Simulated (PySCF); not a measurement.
Ra⁴⁸⁺: ionisation energy

Ra⁴⁸⁺ [Kr] 4d4 (5D) → Ra⁴⁹⁺ [Kr] 4d3 (4F), as a difference of total energies. Calculation: PySCF 2.14, in an even-tempered Gaussian basis (18 s from 6.1 bohr⁻², ratio 2.5; 14 p from 8 bohr⁻², ratio 2.5; 8 d from 8 bohr⁻², ratio 2.5; 4 f from 34 bohr⁻², ratio 2.7; 3 g from 51 bohr⁻², ratio 2.7); the spin-free X2C one-electron Hamiltonian (Gaussian nucleus). Correlated levels: outer shells: [Ar] 3d10 frozen; virtual orbitals above 40 to 60 times the deepest correlated orbital energy dropped. The calculations carry no spin-orbit coupling.

```tsv
method	ionisation energy (eV)
UHF	2640.3
LDA	2641.4
PBE	2641.2
PBE0	2641.5
r2SCAN	2641.3
MP2 (outer shells)	2640.3
SCS-MP2 (outer shells)	2640.1
```

Spin-orbit coupling is strong in these open shells (close to jj coupling). The scalar numbers leave it out and a first-order estimate fails, so it can dominate the gap to the real levels.

Breit and QED terms and the two-electron picture change are absent.

For comparison: 2662 ± 4 eV (theoretical estimate listed by NIST; NIST Atomic Spectra Database, ionization energies).
